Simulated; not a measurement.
Reactions of C2H9B2N, SMILES `BCN(B)C`.

Isolated molecules relaxed with PBE0-D4/def2-TZVP; ΔE leaves out vibrations. CCSD(T)/CBS is the MP2 limit (def2-TZVPP, def2-QZVPP) plus CCSD(T) − MP2 in def2-TZVPP, frozen cores. This one scheme is used for every species. Elements past krypton have def2 core potentials. For Sn outer-core shells are correlated without core-valence functions, which leaves a few kJ/mol of doubt a bond. Each species was taken in one conformer, which may not be the lowest.

(1) Order these by ΔE at CCSD(T)/CBS, lowest first. (An estimate is asked.)
A. `BCN(B)C` + `CS[SiH2]O` → `BO[SiH2]SC` + `BN(C)C`
B. `BCN(B)C` + `CSC=N` → `BN=CSC` + `BN(C)C`
C. `BCN(B)C` + `CO[SiH2]F` → `BO[SiH2]F` + `BN(C)CC`
D. `BCN(B)C` + NH₃ → `BN(C)CN` + BH₃
E. `BCN(B)C` + `[Cl][SnH3]` → `B[CH2][SnH2][Cl]` + `BNC`
F. `BCN(B)C` + `N[SiH](F)BCl` → `B[SiH](F)BCl` + `BN(C)CN`
G. `BCN(B)C` + `C=CN(C)C` → `BN(C)C=C` + `BN(C)CC`

Largest T1 diagnostic: 0.015, for `BN=CSC`.

Answers

(1) C (-196.3 kJ/mol), G (-184.5 kJ/mol), A (-140.2 kJ/mol), B (-122.3 kJ/mol), E (-96.6 kJ/mol), D (+64.4 kJ/mol), F (+148.0 kJ/mol).

Wall times of runs on species here (4 to 15 atoms): PBE0-D4/def2-TZVPP single point (19 runs), 0.45 to 10 s each; CCSD(T)/def2-TZVPP single point (19 runs), 0.85 s to 14 min each. They ran on 2 to 4 threads of various AMD EPYC, Arm Neoverse and Intel Xeon processors (where recorded). Some hosts were shared, and the program was a development build.
